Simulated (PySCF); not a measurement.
PySCF input for B2(mu-H)2(H)4 (B2H6), SMILES B.B (of the two monomers; the molecule is their bridged dimer), neutral, multiplicity 1, HF/pcSseg-2. Geometry: PBE0-D3(BJ)/def2-TZVP. The isomer is the one that the SMILES or the coordinates give; other isomers of the formula were not compared.

```python
import numpy as np
from pyscf import gto, scf, dft
from pyscf.prop.nmr import rhf as nmr

mol = gto.M(
    atom='''
    B     0.00000000   -0.00000000    0.87347445
    B     0.00000000    0.00000000   -0.87347445
    H     0.98206729    0.00000000    0.00000000
    H     0.00000000    1.04007909    1.45319371
    H     0.00000000   -1.04007908    1.45319371
    H    -0.98206729    0.00000000    0.00000000
    H     0.00000000    1.04007908   -1.45319371
    H     0.00000000   -1.04007909   -1.45319371
    ''',
    basis='pcSseg-2',
    charge=0,
    spin=0,
    max_memory=1600,
    verbose=3,
)
mf = scf.RHF(mol)
mf.conv_tol = 1e-10
mf.max_cycle = 100
mf.kernel()
n = nmr.NMR(mf)
n.verbose = 2
n.max_cycle_cphf = 60
sigma = n.kernel()
print('atom   isotropic/ppm   span/ppm')
for i, s in enumerate(sigma):
    w = np.linalg.eigvalsh((s + s.T) / 2)
    print(f'{mol.atom_symbol(i):2s}{i + 1:3d} {w.mean():14.3f} {w[2] - w[0]:11.3f}')
```

Log of the run:

```
converged SCF energy = -52.8336636828553
atom   isotropic/ppm   span/ppm
B   1         99.149      62.625
B   2         99.149      62.625
H   3         32.792       6.693
H   4         27.937       3.051
H   5         27.937       3.051
H   6         32.792       6.693
H   7         27.937       3.051
H   8         27.937       3.051
```

The calculation finished and met its thresholds.

Cost: roughly 40 core-seconds.
